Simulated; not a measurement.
Consider the substitution at a C–Si bond: `B[SiH](C)CF` + `N=CO` → `O/C=N/CF` + `B[SiH2]C`.

Gas-phase electronic energies from the program, PBE0-D4/def2-TZVP geometries. CCSD(T)/CBS is the MP2 limit (def2-TZVPP, def2-QZVPP) plus CCSD(T) − MP2 in def2-TZVPP, frozen cores. This one scheme is used for every species. DFT in def2-TZVPP. One conformer a species, not always the lowest.

`B[SiH](C)CF`:

Cartesian coordinates in Å:
```
B 0.300 -1.948 0.573
Si -0.195 -0.005 0.435
C -1.495 0.396 -0.852
C 1.345 1.073 0.148
F 1.924 0.737 -1.080
H -0.450 -2.823 0.251
H 1.352 -2.278 1.041
H -0.695 0.361 1.803
H -2.387 -0.219 -0.710
H -1.108 0.202 -1.855
H -1.792 1.446 -0.802
H 2.097 0.917 0.929
H 1.104 2.141 0.120
```

`N=CO`:

```xyz
6

N    -0.165    0.228   -0.998
C    -0.131    0.118    0.255
O     0.681   -0.745    0.871
H    -0.837    0.929   -1.290
H    -0.722    0.675    0.985
H     1.174   -1.206    0.177
```

`O/C=N/CF`:

```xyz
9

O    -0.087   -1.976   -1.092
C    -0.307   -0.915   -0.311
N     0.467    0.074   -0.296
C     0.211    1.182    0.538
F    -0.941    1.065    1.307
H     0.728   -1.804   -1.584
H    -1.213   -1.029    0.281
H     1.045    1.319    1.233
H     0.096    2.083   -0.074
```

`B[SiH2]C`:

Z-matrix (Å, degrees):
```
Si
C 1 1.876
B 1 2.010 2 116.0
H 1 1.496 2 109.7 3 -120.9
H 1 1.495 2 109.8 3 122.6
H 2 1.092 1 110.7 3 -60.3
H 2 1.092 1 110.7 3 59.3
H 2 1.092 1 111.2 3 179.5
H 3 1.197 1 119.3 2 177.5
H 3 1.197 1 123.7 2 -3.1
```

Task: Is it downhill or uphill in electronic energy at CCSD(T)/CBS, and by how much? (An estimate is asked.)

Result: the program gave: Uphill: ΔE = +0.16 eV.

Task: What do these levels give: revPBE-D4, r2SCANh-D4, PBE-QIDH, PBE, revPBE, BLYP, r2SCAN0, LC-ωPBE, HF/def2-SVP, SCS-MP2/def2-TZVPP, MP2/def2-QZVPP, SCS-MP2/def2-QZVPP? (An estimate is asked.)

Result: Computed: revPBE-D4 0.13, r2SCANh-D4 0.10, PBE-QIDH 0.10, PBE 0.10, revPBE 0.12, BLYP 0.10, r2SCAN0 0.09, LC-ωPBE 0.11, HF/def2-SVP -0.10, SCS-MP2/def2-TZVPP 0.12, MP2/def2-QZVPP 0.15, SCS-MP2/def2-QZVPP 0.14 eV.

Largest T1 diagnostic among the species: 0.014.

Leaving LDA and LC-ωPBE aside and taking each functional with its dispersion term where it has one, the values, not all of them listed here, spread over 0.05 eV, from PBE-QIDH to ωB97M-V. LDA lies −0.10 eV from PBE without D4. In def2-TZVPP, CCSD(T) changes the Hartree–Fock value by +0.08 eV (the triples alone add +0.00 eV) and MP2 changes it by +0.09 eV. At CCSD(T), def2-SVP lies −0.22 eV from the extrapolated value and def2-TZVPP −0.04 eV.

Wall-clock times of runs on species here (6 to 13 atoms): revPBE-D4/def2-TZVPP single point (4 runs), 0.75 to 2.6 s each on 2 to 4 threads; PBE-D4/def2-TZVPP single point (4 runs), 0.9 to 3.1 s each on 2 to 4 threads; r2SCANh-D4/def2-TZVPP single point (4 runs), 1.6 to 6.5 s each on 2 to 4 threads; wB97M-V/def2-TZVPP single point (4 runs), 3.4 to 14 s each on 2 to 4 threads; CCSD(T)/def2-TZVPP single point (4 runs), 8 s to 4.1 min each on 2 to 4 threads; CCSD(T)/def2-QZVPP single point, 9.2 min on 2 threads. They ran on Arm Neoverse V1 or Arm Neoverse V2 (where recorded). Some hosts were shared, so the times are rough. The program was a development build.
